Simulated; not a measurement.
Reaction (formal exchange of groups at a Ge–O bond): `B[O][GeH3]` + `C#CO` → `OC#[C][GeH3]` + `BO`

Computed with an electronic-structure code on PBE0-D4/def2-TZVP structures; ΔE is electronic, products minus reactants. CCSD(T)/CBS adds triple-zeta CCSD(T) − MP2 to the extrapolated MP2 energy (def2 sets, frozen cores). This one scheme is used for every species. DFT in def2-TZVPP. B3LYP here is the variant with VWN-RPA as its local correlation; programs differ in this. For Ge outer-core shells are correlated without core-valence functions, which leaves a few kJ/mol of doubt a bond. Scalar relativity is left out up to krypton. Each species was taken in one conformer, which may not be the lowest.

`B[O][GeH3]`:

Cartesian coordinates in Å:
```
B -1.123 0.963 0.539
O -0.185 0.734 -0.391
Ge 0.893 -0.702 -0.483
H -1.316 0.172 1.431
H -1.761 1.977 0.454
H 2.325 -0.158 -0.412
H 0.605 -1.359 -1.837
H 0.561 -1.626 0.697
```

`C#CO`:

```xyz
5

C    -0.665   -0.043   -0.891
C     0.043    0.161    0.053
O     0.803    0.459    1.066
H    -1.292   -0.231   -1.728
H     1.111   -0.345    1.499
```

`OC#[C][GeH3]`:

```xyz
8

O    -2.339   -0.842   -1.325
C    -1.259   -0.455   -0.717
C    -0.218   -0.115   -0.209
Ge    1.405    0.420    0.590
H    -3.110   -0.702   -0.763
H     1.130    0.833    2.043
H     2.399   -0.749    0.565
H     1.991    1.611   -0.182
```

`BO`:

Z-matrix (Å, degrees):
```
B
O 1 1.348
H 1 1.196 2 116.8
H 1 1.202 2 120.7 3 -180.0
H 2 0.961 1 113.5 3 180.0
```

```tsv
level	ΔE (kcal/mol)	difference from CCSD(T)/CBS
r2SCAN-D4	-0.4	-0.1
B97M-V	0.3	0.6
B3LYP-D4	0.8	1.1
r2SCANh-D4	-0.5	-0.2
CAM-B3LYP-D4	1.2	1.5
ωB97M-V	0.2	0.5
B2PLYP	0.4	0.7
MP2/def2-SVP	-1.1	-0.8
CCSD(T)/def2-SVP	-0.8	-0.5
SCS-MP2/def2-TZVPP	-0.2	0.1
CCSD(T)/CBS	-0.3	0
```

(1) What do rigid-rotor, harmonic-oscillator terms from PBE0-D4/def2-TZVP frequencies (298.15 K, 1 bar) make of the CCSD(T)/CBS value? (Estimate.)

Largest T1 diagnostic among the species: 0.014.

Answers

(1) Computed: ΔZPE = +0.9 kcal/mol, ΔH = +0.8 kcal/mol, ΔS = 19 J/(mol·K), ΔG = -0.5 kcal/mol. Modes under 50 cm⁻¹ make the entropy rough.

Leaving LDA and LC-ωPBE aside and taking each functional with its dispersion term where it has one, the values, not all of them listed here, spread over 2.6 kcal/mol, from HSE06-D4 to CAM-B3LYP-D4. In def2-TZVPP, CCSD(T) changes the Hartree–Fock value by −2.4 kcal/mol (the triples alone add −0.3 kcal/mol) and MP2 changes it by −2.9 kcal/mol.

CCSD(T)/CBS has its own doubt, a few kJ/mol and more with outer-core shells, so smaller differences from it don't rank the levels.

Wall-clock times of runs on species here (5 to 8 atoms): HSE06-D4/def2-TZVPP single point, 0.86 s on 2 threads; CCSD(T)/def2-SVP single point (4 runs), 0.3 to 6 s each on 2 to 4 threads; LC-wPBE/def2-TZVPP single point (3 runs), 0.55 to 2.8 s each on 2 to 4 threads; r2SCAN-D4/def2-TZVPP single point (4 runs), 1 to 5.5 s each on 2 to 4 threads; PBE0-D4/def2-TZVP relaxation (4 runs), 3.5 to 29 s each on 2 to 4 threads; PBE0-D4/def2-TZVP vibrational analysis (4 runs), 10 s to 2.1 min each on 2 to 4 threads. They ran on Arm Neoverse V1 or Arm Neoverse V2 (where recorded). Some hosts were shared, so the times are rough. The program was a development build.
